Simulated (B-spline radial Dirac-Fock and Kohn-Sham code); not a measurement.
## How the binding energies of Cm⁹²⁺ add up

System: the Cm⁹²⁺ ion, [He] 2s2; nuclear rms radius 5.8153 fm (A = 247).

These are calculated numbers from a B-spline atomic structure program; the model is Dirac-Fock ΔSCF + Breit + QED. Correlation energy is missing from these numbers. Energies are counted from the vacuum level.

All terms are in eV, carry their sign (relaxation lowers the binding energy) and add up to the binding energy; ⟨r⟩ is the mean radius of the orbital in the initial state.

| subshell | −ε (Koopmans) | relaxation | Breit | self-energy | vacuum polarisation | binding energy | ⟨r⟩ (bohr) |
| --- | --- | --- | --- | --- | --- | --- | --- |
| K (1s) | 142656.2 | -7.65 | -420.46 | -412.64 | 109.69 | 141925.1 | 0.013 |
| L1 (2s) | 36103.6 | -0.46 | -50.13 | -75.27 | 19.31 | 35997.1 | 0.051 |

For the deepest level, K (1s), the Breit terms make up -0.296 % of the binding energy, QED -0.213 % and orbital relaxation -0.005 %.

Going to the tabulated ground configuration of the next ion removes an electron from L1 (2s), computed at 35997.1 eV. NIST lists 36000 ± 400 eV as the ionisation energy of this species (theoretical), +2.93 eV from the computed value, within the stated uncertainty.
